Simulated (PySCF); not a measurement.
## Cf⁶²⁺: ionisation energy

Cf⁶²⁺ [Kr] → Cf⁶³⁺ [Ar] 3d10 4s2 4p5 [4p1/2^2 4p3/2^3, M_J = 3/2], as a difference of total energies. Computed with PySCF 2.14 in an even-tempered Gaussian basis (16 s from 11 bohr⁻², ratio 2.8; 14 p from 15 bohr⁻², ratio 2.8; 9 d from 26 bohr⁻², ratio 2.8; 4 f from 65 bohr⁻², ratio 3), with the two-component X2C-1e Hamiltonian. Correlated levels: [Ne] frozen; the 76 highest virtual spinors dropped. "Screened" scales the spin-orbit matrix elements by Boettger's factors to mimic the two-electron term; Breit and QED terms are absent.

| method | ionisation energy (eV) |
| --- | --- |
| GHF (screened spin-orbit) | 4320.2 |
| GMP2 (screened spin-orbit) | 4321.6 |

Breit and QED terms and the two-electron picture change are absent.

For comparison: 4329 ± 15 eV (theoretical estimate listed by NIST; NIST Atomic Spectra Database, ionization energies).
